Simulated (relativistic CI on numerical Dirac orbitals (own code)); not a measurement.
# What each ingredient does to the levels of Mc⁸⁸⁺

Base calculation: Dirac-Coulomb-Breit CI, separate exchange-only KLI orbitals for each configuration, model QED (radiative potential, 1s self-energy scaled to tabulated hydrogen-like ionisation energies up to Z = 110 and extrapolated), unscaled Slater integrals.

Configurations in the expansion (outside the closed core [Ne]): 3s2.3p6.3d9, 3s2.3p5.3d10, 3s.3p6.3d10, 3s2.3p6.3d8.4s, 3s2.3p6.3d8.4p, 3s2.3p6.3d8.4d, 3s2.3p4.3d10.4s, 3s2.3p5.3d9.4s, 3s2.3p6.3d7.4s2, 3s2.3p6.3d8.4f, 3s2.3p4.3d10.4p, 3s2.3p6.3d7.4s.4p, 3s2.3p5.3d9.4p, 3s2.3p4.3d10.4d, 3s2.3p6.3d7.4s.4d, 3s2.3p6.3d8.5s, 3s2.3p6.3d7.4p2, 3s2.3p5.3d8.4s2, 3s2.3p5.3d9.4d, 3s.3p5.3d10.4s, 3s2.3p6.3d8.5p, 3s2.3p5.3d9.4f, 3s2.3p6.3d7.4p.4d, 3s2.3p5.3d8.4s.4p, 3s2.3p6.3d8.5d, 3s.3p6.3d9.4s, 3s.3p5.3d10.4p, 3s2.3p6.3d8.5f, 3s2.3p6.3d8.5g, 3s2.3p6.3d7.4d2, 3s2.3p5.3d8.4s.4d, 3s2.3p5.3d8.4p2, 3s2.3p4.3d9.4s2, 3s.3p5.3d10.4d, 3s2.3p6.3d8.6s, 3s.3p6.3d9.4p. Levels of other configurations are missing.

Variants: (1) valence Slater integrals scaled by 0.9; (2) configuration mixing switched off; (3) one mean potential for all configurations. Shifts of the energy above 3s2.3p6.3d9 2D_5/2, in eV, for the lowest level and the first level of each name with at least 55 % of one term (blank where a level changes its place among those of its configuration and J or its character, or is not in the variant):

```tsv
Level	Base	Δ(1)	Δ(2)	Δ(3)
3s2.3p6.3d9 2D_5/2	0.00	0.00	0.00	0.00
3s2.3p6.3d9 2D_3/2	539.18	-0.06	-0.34	-0.01
3s2.3p5.3d10 2P°_3/2	1242.92	-0.08	+0.12	-1.21
3s2.3p6.3d8.4s 4F_9/2	4165.58	+1.11	-1.05	-1.39
3s2.3p6.3d8.4s 2F_7/2	4172.10	+0.51	-0.79	-1.38
3s2.3p6.3d8.4s 2S_1/2	4225.05	-3.87	+1.14	-1.45
3s2.3p6.3d8.4p 2P°_1/2	4430.02	-3.38	+1.36	-1.74
3s2.3p5.3d10 2P°_1/2	4460.15	+0.46	+0.87	-1.21
3s2.3p6.3d8.4s 4F_7/2	4705.60	+1.45	-1.35	-1.12
3s2.3p6.3d8.4s 4F_5/2	4707.79	+1.32	-1.17	-1.12
3s2.3p6.3d8.4s 2G_9/2	4728.71	-1.23	-1.29	-1.13
3s2.3p6.3d8.4s 2G_7/2	4730.98	-1.34	-1.06	-1.13
3s2.3p6.3d8.4s 2P_1/2	4739.12	-1.41	-0.73	-1.15
3s2.3p6.3d8.4p 2H°_9/2	4933.51	-0.85	-1.37	-1.39
3s.3p6.3d10 2S_1/2	4940.95	+0.40	+1.41	-1.22
3s2.3p6.3d8.4s 4F_3/2	5256.26	+0.87	-1.24	-0.86
3s2.3p5.3d9.4s 4F°_9/2	5372.25	+4.62	-1.22	-3.42
3s2.3p5.3d9.4s 2F°_7/2	5383.69	+3.44	-1.95	-3.40
3s2.3p5.3d9.4s 4D°_7/2	5419.66	+0.20	+0.37	-3.42
3s2.3p5.3d9.4s 2P°_1/2	5442.42	-1.63	+1.99	-3.47
3s2.3p5.3d9.4s 2P°_3/2	5443.71	-1.89	+1.26	-3.47
3s2.3p6.3d8.4p 4G°_11/2	5553.06	+1.15	-1.21	-1.32
```

At this charge energies of transitions that change n are usually good to better than 1 %, and those within a shell (Δn = 0) to a few per cent.

Ionisation energy from the two ground configurations alone: base 13320.2 eV.

LS names give the leading component of a level, which can be under half, so a name can repeat, a term be missing and a line seem to break the LS rules.

Run times: 4 timed runs behind this took 8 to 8.8 s of wall time each, on one thread (processor not recorded).
